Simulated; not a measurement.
Reaction (ligand exchange at the Al–O bond): `N=C[O][AlH2]` + `OP[SiH3]` → `O[P]([AlH2])[SiH3]` + `N=CO`

Calculated with an electronic-structure code (gas phase, PBE0-D4/def2-TZVP geometries, no zero-point term in ΔE). CBS: MP2 limit from def2 TZ/QZ plus the TZ coupled-cluster correction, frozen cores. This one scheme is used for every species. DFT in def2-TZVPP. B3LYP here is the variant with VWN-RPA as its local correlation; programs differ in this. Each species was taken in one conformer, which may not be the lowest.

`N=C[O][AlH2]`:

```xyz
8

N    -1.749    0.024    0.829
C    -0.673   -0.616    0.951
O     0.358   -0.689    0.098
Al    1.209    0.371   -0.937
H    -1.784    0.546   -0.047
H    -0.513   -1.226    1.842
H     2.311   -0.316   -1.823
H     0.841    1.905   -0.911
```

`OP[SiH3]`:

Cartesian coordinates in Å:
```
O -0.791 -1.351 -1.052
P -0.068 -1.134 0.434
Si 0.553 1.028 0.212
H -0.611 -2.242 -1.362
H -1.217 -0.794 1.208
H 0.908 1.507 1.576
H -0.526 1.879 -0.355
H 1.751 1.107 -0.663
```

`O[P]([AlH2])[SiH3]`:

Z-matrix (Å, degrees):
```
Si
P 1 2.253
H 1 1.488 2 106.0
H 1 1.487 2 109.1 3 118.1
H 1 1.491 2 115.4 3 -120.6
Al 2 2.317 1 95.4 3 71.8
O 2 1.679 1 102.5 3 175.7
H 6 1.586 2 115.9 1 -61.1
H 6 1.583 2 120.9 1 122.7
H 7 0.961 2 109.1 1 109.0
```

`N=CO`:

```xyz
6

N     0.127   -0.693   -0.761
C     0.212    0.160    0.160
O    -0.868    0.656    0.770
H     1.044   -0.955   -1.107
H     1.121    0.599    0.576
H    -1.637    0.233    0.361
```

Is it downhill or uphill in electronic energy at CCSD(T)/CBS, and by how much? (An estimate is asked.)

The calculation gave: Uphill: ΔE = +77.2 kJ/mol.

What do these levels give: B3LYP-D4, ωB97X-V, BLYP, LC-ωPBE, CCSD/def2-SVP, CCSD(T)/def2-SVP? (An estimate is asked.)

The program gave: B3LYP-D4 79.0, ωB97X-V 77.1, BLYP 81.3, LC-ωPBE 71.9, CCSD/def2-SVP 84.1, CCSD(T)/def2-SVP 81.5 kJ/mol.

What do rigid-rotor, harmonic-oscillator terms from PBE0-D4/def2-TZVP frequencies (298.15 K, 1 bar) make of the CCSD(T)/CBS value? (An estimate is asked.)

Computed: ΔZPE = +6.6 kJ/mol, ΔH = +84.4 kJ/mol, ΔS = -6 J/(mol·K), ΔG = +86.2 kJ/mol. Modes under 50 cm⁻¹ make the entropy rough.

Largest T1 diagnostic among the species: 0.015.

From BLYP to BHLYP (50 % exact exchange), in def2-TZVPP and without D4, ΔE moves by +7.9 kJ/mol. The D4 term adds −4.1 kJ/mol with B3LYP and −2.3 kJ/mol with PBE0; it sums over pairs of atoms, weighted by their polarisabilities, and B3LYP, whose exchange is more repulsive, gets the larger term.

Wall-clock times of runs on species here (6 to 10 atoms): CCSD(T)/def2-SVP single point (4 runs), 0.55 to 4.5 s each; LC-wPBE/def2-TZVPP single point (4 runs), 0.9 to 4.8 s each; B3LYP-D4/def2-TZVPP single point (4 runs), 1.1 to 9.5 s each; wB97X-V/def2-TZVPP single point (4 runs), 2.7 to 16 s each; PBE0-D4/def2-TZVP relaxation (4 runs), 8 s to 1.9 min each; PBE0-D4/def2-TZVP vibrational analysis (4 runs), 23 s to 3.7 min each. They ran on 2 threads of various Arm Neoverse and Intel Xeon processors. The hosts were shared, and the program was a development build.
